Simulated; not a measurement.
**Nudged elastic band run: BF₃H₂S**

input.yaml

```yaml
crystal:
  periodic: [false, false, false]
  atoms:
    - { symbol: B, position_ang: [0.045896, 0.266947, -0.055298] }
    - { symbol: F, position_ang: [-0.089074, 0.639246, 1.217436] }
    - { symbol: F, position_ang: [1.22675, 0.379596, -0.653588] }
    - { symbol: F, position_ang: [-1.043788, 0.021358, -0.782432] }
    - { symbol: S, position_ang: [0.336463, -2.445215, 0.651586] }
    - { symbol: H, position_ang: [-0.928446, -2.713855, 0.244064] }
    - { symbol: H, position_ang: [-0.075301, -2.177576, 1.915433] }
basis:
  gaussian: { orbitals: cc-pVDZ }
hamiltonian:
  xc: r2scan
neb:
  order_check: false
  images: 7
  f_tol: 0.03
  max_iterations: 54
  final_atoms:
    - { symbol: B, position_ang: [0.11845039, -0.5358066, -0.35216165] }
    - { symbol: F, position_ang: [-0.1940036, 0.06754258, 1.94452499] }
    - { symbol: F, position_ang: [1.19742867, 0.23262791, -0.4623799] }
    - { symbol: F, position_ang: [-1.07038512, -0.06968628, -0.72597662] }
    - { symbol: S, position_ang: [0.34858853, -2.29596463, 0.09715187] }
    - { symbol: H, position_ang: [-0.97007729, -2.59494752, -0.00395612] }
    - { symbol: H, position_ang: [0.04249841, -0.83326446, 2.03999844] }
  initial_path:
    images:
      - { positions_ang: [[0.045896, 0.266947, -0.055298], [-0.089074, 0.639246, 1.217436], [1.22675, 0.379596, -0.653588], [-1.043788, 0.021358, -0.782432], [0.336463, -2.445215, 0.651586], [-0.928446, -2.713855, 0.244064], [-0.075301, -2.177576, 1.915433]] }
      - { positions_ang: [[0.03810575, 0.19958858, -0.04210582], [-0.06927761, 0.48066708, 1.32989518], [1.21190601, 0.28024112, -0.65157655], [-1.06245129, 0.01776541, -0.75666395], [0.27068977, -2.35305369, 0.663247], [-0.86639855, -2.75601289, 0.14217181], [-0.05007408, -1.8986946, 1.85223333]] }
      - { positions_ang: [[0.03031551, 0.13223016, -0.02891363], [-0.04948122, 0.32208815, 1.44235436], [1.19706202, 0.18088624, -0.64956511], [-1.08111458, 0.01417281, -0.73089591], [0.20491654, -2.26089239, 0.674908], [-0.8043511, -2.79817078, 0.04027963], [-0.02484717, -1.61981321, 1.78903366]] }
      - { positions_ang: [[0.02252526, 0.06487174, -0.01572145], [-0.02968483, 0.16350923, 1.55481354], [1.18221804, 0.08153136, -0.64755366], [-1.09977788, 0.01058022, -0.70512786], [0.13914331, -2.16873108, 0.68656901], [-0.74230365, -2.84032866, -0.06161256], [0.00037975, -1.34093181, 1.72583399]] }
      - { positions_ang: [[0.01473501, -0.00248668, -0.00252927], [-0.00988844, 0.0049303, 1.66727272], [1.16737405, -0.01782352, -0.64554221], [-1.11844117, 0.00698763, -0.67935981], [0.07337008, -2.07656977, 0.69823001], [-0.6802562, -2.88248655, -0.16350475], [0.02560666, -1.06205041, 1.66263432]] }
      - { positions_ang: [[0.04066386, -0.13581666, -0.08993737], [-0.05591723, 0.02058337, 1.73658578], [1.17488771, 0.04478934, -0.59975164], [-1.10642716, -0.01218085, -0.69101401], [0.14217469, -2.13141849, 0.54796047], [-0.75271147, -2.81060179, -0.12361759], [0.0298296, -1.00485392, 1.75697535]] }
      - { positions_ang: [[0.0665927, -0.26914664, -0.17734546], [-0.10194602, 0.03623644, 1.80589885], [1.18240136, 0.1074022, -0.55396106], [-1.09441314, -0.03134933, -0.70266822], [0.21097931, -2.1862672, 0.39769094], [-0.82516674, -2.73871703, -0.08373044], [0.03405253, -0.94765744, 1.85131638]] }
      - { positions_ang: [[0.09252155, -0.40247662, -0.26475356], [-0.14797481, 0.05188951, 1.87521192], [1.18991502, 0.17001505, -0.50817048], [-1.08239913, -0.05051781, -0.71432242], [0.27978392, -2.24111592, 0.2474214], [-0.89762201, -2.66683228, -0.04384328], [0.03827547, -0.89046095, 1.94565741]] }
      - { positions_ang: [[0.11845039, -0.5358066, -0.35216165], [-0.1940036, 0.06754258, 1.94452499], [1.19742867, 0.23262791, -0.4623799], [-1.07038512, -0.06968628, -0.72597662], [0.34858853, -2.29596463, 0.09715187], [-0.97007729, -2.59494752, -0.00395612], [0.04249841, -0.83326446, 2.03999844]] }
```

Launched with:

```bash
$ dft run input.yaml --threads 2 --pin off --max-ram 3072MiB --backend cpu --events-out ev --progress --plain --runs-dir out
```

Output, in part (warnings, iteration lines, the closing report on the highest movable image, with atoms numbered from 0):

```
NEB end point (image 0): max|allowed force component| = 9.758e-3 eV/Å (the criterion of neb.relax_end_points is 1.000e-2)
NEB end point (image 8): max|allowed force component| = 1.283e-2 eV/Å (the criterion of neb.relax_end_points is 1.000e-2)
NEB iter   1: max|band force component| = 6.118e0 eV/Å  barrier→ = 3.8419 eV  barrier← = 3.0241 eV  Δτ_max = 0.2000 Å  (241 SCF iters)
NEB iter   2: max|band force component| = 3.606e0 eV/Å  barrier→ = 1.9711 eV  barrier← = 1.1533 eV  Δτ_max = 0.2000 Å  (228 SCF iters)
NEB iter   3: max|band force component| = 1.545e0 eV/Å  barrier→ = 1.4088 eV  barrier← = 0.5910 eV  Δτ_max = 0.2000 Å  (226 SCF iters)
NEB iter   4: max|band force component| = 1.946e0 eV/Å  barrier→ = 1.4408 eV  barrier← = 0.6230 eV  Δτ_max = 0.0986 Å  (214 SCF iters)
NEB iter   5: max|band force component| = 4.608e-1 eV/Å  barrier→ = 1.1892 eV  barrier← = 0.3714 eV  CI = image 5  Δτ_max = 0.1432 Å  (202 SCF iters)
NEB iter   6: max|band force component| = 3.125e-1 eV/Å  barrier→ = 1.1418 eV  barrier← = 0.3241 eV  CI = image 5  Δτ_max = 0.0649 Å  (199 SCF iters)
NEB iter   7: max|band force component| = 1.730e-1 eV/Å  barrier→ = 1.1315 eV  barrier← = 0.3137 eV  CI = image 5  Δτ_max = 0.0775 Å  (197 SCF iters)
NEB iter   8: max|band force component| = 1.005e-1 eV/Å  barrier→ = 1.1239 eV  barrier← = 0.3061 eV  CI = image 5  Δτ_max = 0.0538 Å  (197 SCF iters)
NEB iter   9: max|band force component| = 1.104e-1 eV/Å  barrier→ = 1.1229 eV  barrier← = 0.3051 eV  CI = image 5  Δτ_max = 0.0272 Å  (194 SCF iters)
NEB iter  10: max|band force component| = 2.970e-1 eV/Å  barrier→ = 1.1227 eV  barrier← = 0.3049 eV  CI = image 5  Δτ_max = 0.0136 Å  (197 SCF iters)
NEB iter  11: max|band force component| = 7.026e-2 eV/Å  barrier→ = 1.1227 eV  barrier← = 0.3049 eV  CI = image 5  Δτ_max = 0.0270 Å  (176 SCF iters)
NEB iter  12: max|band force component| = 2.241e-1 eV/Å  barrier→ = 1.1227 eV  barrier← = 0.3049 eV  CI = image 5  Δτ_max = 0.0136 Å  (163 SCF iters)
NEB iter  13: max|band force component| = 2.137e-2 eV/Å  barrier→ = 1.1227 eV  barrier← = 0.3049 eV  CI = image 5  Δτ_max = 0.0000 Å  (340 SCF iters)
Total energy: -19694.46077890 eV, -723.7580842396 hartree
Atom 0 at     0.079811    -0.329815    -0.059157 Å, force    -0.000501     0.002272    -0.002301 eV/Å
Atom 1 at    -0.171994     0.004616     1.521649 Å, force     0.000449     0.000081     0.000250 eV/Å
Atom 2 at     1.215326     0.291820    -0.412225 Å, force     0.000485    -0.000711     0.001198 eV/Å
Atom 3 at    -1.064742    -0.057988    -0.709052 Å, force    -0.000453    -0.001203     0.000358 eV/Å
Atom 4 at     0.350471    -2.253711     0.380886 Å, force    -0.000093    -0.000430    -0.000143 eV/Å
Atom 5 at    -0.962458    -2.563177     0.232895 Å, force     0.000010     0.000031    -0.000152 eV/Å
Atom 6 at     0.026085    -1.121244     1.582205 Å, force     0.000104    -0.000040     0.000789 eV/Å
Dipole moment:    -0.172469    -0.410251     0.234158 e Å
```

The run converged. A vibrational analysis at the climbing image gives one clearly imaginary mode, 747i cm⁻¹: a first-order saddle point. The orbitals stay closed-shell, which can raise the energy where a bond breaks towards radicals; this wasn't checked here.

Final band (atoms are numbered from 1 in the order of the input):

```tsv
image	path coordinate (Å)	energy (kJ/mol)	B1–F2 (Å)	S5–H7 (Å)	B1–S5 (Å)
0	0.00	0.0	1.33	1.36	2.82
1	0.34	0.6	1.34	1.36	2.76
2	0.68	6.0	1.35	1.35	2.59
3	1.02	24.9	1.37	1.36	2.36
4	1.35	70.7	1.46	1.44	2.14
5	1.69	108.3	1.64	1.68	1.99
6	1.99	93.9	1.89	1.96	1.90
7	2.29	81.8	2.19	2.20	1.85
8	2.59	78.9	2.40	2.45	1.83
```

The run took 5.9 min on 2 threads of Intel(R) Xeon(R) Platinum 8259CL CPU @ 2.50GHz (Skylake/Cascade Lake) (shared host), peak memory 0.17 GiB.
